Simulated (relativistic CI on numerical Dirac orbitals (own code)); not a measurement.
## Inner-shell lines of Cn95+

Calculated at this level of theory: Dirac-Coulomb-Breit CI, KLI orbitals optimised for each configuration, model QED (radiative potential, 1s self-energy scaled to tabulated hydrogen-like ionisation energies up to Z = 110 and extrapolated), valence Slater integrals scaled by 0.85 (own radial code, finite nucleus).

Configurations in the expansion (outside the closed core 1s2 2s2): 2p6.3s2.3p5, 2p5.3s2.3p5.3d, 2p5.3s2.3p5.4s, 2p5.3s2.3p5.4d, 2p5.3s.3p6.4d, 2p5.3s.3p6.4s, 2p6.3s.3p6. Levels of other configurations are missing.

The table holds the strongest lines. The upper levels have an inner-shell vacancy. Auger decay, open to those above the ionisation limit, is not computed, and radiative decays to configurations outside the model are missing too. Absolute energies can be off by a few tenths of a per cent, and at this charge the scaling can make term splittings too narrow, so close lines can change order. LS names give the leading component, which can be well under half, for lower levels too. Brackets number the levels in order of energy.

| E (eV) | Upper | Lower | A (s⁻¹) | gA (s⁻¹) |
| --- | --- | --- | --- | --- |
| 22014.2 | 2p5.3s2.3p5.3d 2D_5/2 [24] | 2p6.3s2.3p5 2P°_3/2 [1] | 8.67e+15 | 5.20e+16 |
| 22037.4 | 2p5.3s2.3p5.3d 2P_3/2 [26] | 2p6.3s2.3p5 2P°_3/2 [1] | 1.22e+16 | 4.88e+16 |
| 22051.3 | 2p5.3s2.3p5.3d 2P_1/2 [44] | 2p6.3s2.3p5 2P°_1/2 [2] | 1.45e+16 | 2.90e+16 |
| 22052.7 | 2p5.3s2.3p5.3d 2S_1/2 [27] | 2p6.3s2.3p5 2P°_3/2 [1] | 1.11e+16 | 2.21e+16 |
| 22059.1 | 2p5.3s2.3p5.3d 2D_3/2 [45] | 2p6.3s2.3p5 2P°_1/2 [2] | 1.43e+16 | 5.73e+16 |
| 22067.4 | 2p5.3s2.3p5.3d 2D_5/2 [30] | 2p6.3s2.3p5 2P°_3/2 [1] | 4.10e+15 | 2.46e+16 |
| 28570.0 | 2p5.3s2.3p5.4d 2D_5/2 [70] | 2p6.3s2.3p5 2P°_3/2 [1] | 1.64e+15 | 9.86e+15 |
| 28619.8 | 2p5.3s2.3p5.4d 2D_5/2 [77] | 2p6.3s2.3p5 2P°_3/2 [1] | 2.43e+15 | 1.46e+16 |
| 28620.6 | 2p5.3s2.3p5.4d 2P_3/2 [78] | 2p6.3s2.3p5 2P°_3/2 [1] | 2.57e+15 | 1.03e+16 |
| 28624.6 | 2p5.3s.3p6.4d 2P°_3/2 [117] | 2p6.3s.3p6 2S_1/2 [3] | 4.24e+15 | 1.70e+16 |
| 28641.5 | 2p5.3s2.3p5.4d 2D_3/2 [102] | 2p6.3s2.3p5 2P°_1/2 [2] | 4.74e+15 | 1.90e+16 |
| 32323.4 | 2p5.3s2.3p5.3d 4P_1/2 [122] | 2p6.3s2.3p5 2P°_3/2 [1] | 9.00e+15 | 1.80e+16 |
| 32329.2 | 2p5.3s2.3p5.3d 2D_5/2 [123] | 2p6.3s2.3p5 2P°_3/2 [1] | 1.02e+16 | 6.12e+16 |
| 32334.1 | 2p5.3s2.3p5.3d 2P_3/2 [124] | 2p6.3s2.3p5 2P°_3/2 [1] | 9.82e+15 | 3.93e+16 |
| 32334.7 | 2p5.3s2.3p5.3d 2D_3/2 [134] | 2p6.3s2.3p5 2P°_1/2 [2] | 8.28e+15 | 3.31e+16 |
| 32367.9 | 2p5.3s2.3p5.3d 2P_1/2 [135] | 2p6.3s2.3p5 2P°_1/2 [2] | 1.03e+16 | 2.06e+16 |
| 39246.2 | 2p5.3s2.3p5.4d 2D_5/2 [150] | 2p6.3s2.3p5 2P°_3/2 [1] | 3.93e+15 | 2.36e+16 |
| 39250.7 | 2p5.3s2.3p5.4d 2P_3/2 [151] | 2p6.3s2.3p5 2P°_3/2 [1] | 3.53e+15 | 1.41e+16 |
| 39251.0 | 2p5.3s2.3p5.4d 2D_3/2 [167] | 2p6.3s2.3p5 2P°_1/2 [2] | 2.44e+15 | 9.77e+15 |
| 39270.1 | 2p5.3s.3p6.4d 2P°_3/2 [177] | 2p6.3s.3p6 2S_1/2 [3] | 3.91e+15 | 1.57e+16 |

Run time: the calculation behind this took 0.7 s (wall time) on one thread (processor not recorded).
